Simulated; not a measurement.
Values are calculated unless marked as measured or tabulated.
Effect of the nuclear size on the actinium ion Ac6+, [Hg] 6p3. Code: a radial shooting solver on a logarithmic mesh with Libxc functionals. Model: Dirac Kohn-Sham, PBE, spin-unpolarised, spherical densities, finite nucleus; open shells are shared between the two j in proportion to 2j + 1; Fermi nuclear charge, rms radius 5.6697 fm. The rms radius is varied about that value; shifts are against it.

| rms radius (fm) | total energy shift (eV) | density at nucleus (e/bohr^3) | 1s1/2 shift (meV) | 2s1/2 shift (meV) | 5p1/2 shift (meV) | 6s1/2 shift (meV) | 6p1/2 shift (meV) | 6p3/2 shift (meV) | 7s1/2 (empty) shift (meV) |
|---|---|---|---|---|---|---|---|---|---|
| 4.8816 | -69.2 | 5.241e+06 | -27100 | -4420 | -0.703 | -13.5 | 0.399 | 1.59 | -4.21 |
| 5.3238 | -31.0 | 5.009e+06 | -12100 | -1980 | -0.318 | -6.04 | 0.178 | 0.711 | -1.88 |
| 5.6697 | 0 | 4.846e+06 | 0.000 | 0.000 | 0.000 | 0.000 | 0.000 | 0.000 | 0.000 |
| 5.9418 | 25.0 | 4.729e+06 | 9780 | 1600 | 0.261 | 4.88 | -0.143 | -0.575 | 1.52 |
| 6.6789 | 95.6 | 4.447e+06 | 37400 | 6090 | 1.01 | 18.6 | -0.543 | -2.19 | 5.81 |

Slopes of the eigenvalues against <r^2> in GHz/fm^2, as finite differences over the two radii next to the reference (eigenvalue slopes, not the field-shift constants of lines): 1s1/2 761000, 2s1/2 124000, 5p1/2 20.1, 6s1/2 379, 6p1/2 -11.2, 6p3/2 -44.7, 7s1/2 (empty) 118.

Time and hardware: 5 timed runs behind this took 0.17 s of wall time each, on one thread of Arm Neoverse V2. The hosts were shared, so the times are rough.
